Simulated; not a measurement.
Neutral moscovium, configuration [Rn] 5f14 6d10 7s2 7p3 (a chosen configuration; the ground configuration is not known). Calculated with a radial shooting solver on a logarithmic mesh with Libxc functionals: Dirac Kohn-Sham, LDA (Slater exchange, Perdew-Zunger correlation), spin-unpolarised, spherical densities, finite nucleus; open shells fill j = l - 1/2 first; Fermi nuclear charge, rms radius 6.1 fm (estimated from 0.836 A^(1/3) + 0.57 fm).

Radial electron density D(r) = 4 pi r^2 rho(r):

r (bohr),D(r) (e/bohr)
0.0008416,75.13
0.001159,100.9
0.001609,131.9
0.002233,165.1
0.0031,195.1
0.004304,214.1
0.005975,214.9
0.008228,198.6
0.01142,179.9
0.01586,184.5
0.02201,216.7
0.03056,233.8
0.04242,206.7
0.05841,201.0
0.08109,238.5
0.1126,203.9
0.1563,170.4
0.2169,185.9
0.3011,109.3
0.4147,79.75
0.5757,70.69
0.7991,39.00
1.109,21.95
1.54,11.86
2.121,5.356
2.944,1.825
4.087,0.4994
5.673,0.1124
7.876,0.01651
10.93,0.001107

D(r) has 5 maxima, at r = 0.00513, 0.0294, 0.0858, 0.202, 0.464 bohr, and minima at 0.0129, 0.0514, 0.148, 0.395 bohr, inside which lie 2.30, 10.45, 30.38, 63.80 electrons.

Timing: the run behind this needed 0.21 s of wall time on one thread of Arm Neoverse V2. The host was shared with other jobs, which can slow a run.
